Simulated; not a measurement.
# A geometry optimisation of CClGeO with B3LYP-D3(BJ)/def2-SVP

The starting geometry of this gas-phase doublet was optimised with GFN2-xTB.

```
atom    x (Å)    y (Å)    z (Å)
   C  -0.8359  -1.7338  -1.6725
  Cl   0.5240   1.4446   0.2584
  Ge  -0.1662  -0.4261   1.0850
   O  -0.5745  -1.2158  -0.6463
```

Where would you expect an optimisation with B3LYP-D3(BJ)/def2-SVP to take it?

It loosens into ClGe + CO, which stay close as a complex. Contacts that open: Ge3–O4 (1.95 → 2.91 Å).

The energy falls by 0.64 eV over 18 steps:

```csv
step,E − E(last) (eV)
1,0.636
3,0.148
5,0.005
7,0.002
9,0.002
10,0.001
12,0.000
14,0.000
16,0.000
18,0.000
```

Final geometry (Å):

```xyz
4

C    -0.8368   -1.6937   -1.9683
Cl    0.5443    1.4978    0.2455
Ge   -0.0321   -0.1581    1.5945
O    -0.7280   -1.5771   -0.8471
```

The end wasn't checked by frequencies. Open shells are spin-unrestricted. Run with an electronic-structure code, 3.2 min on 1 thread of Intel(R) Xeon(R) Processor @ 2.50GHz (Skylake/Cascade Lake) (shared host).
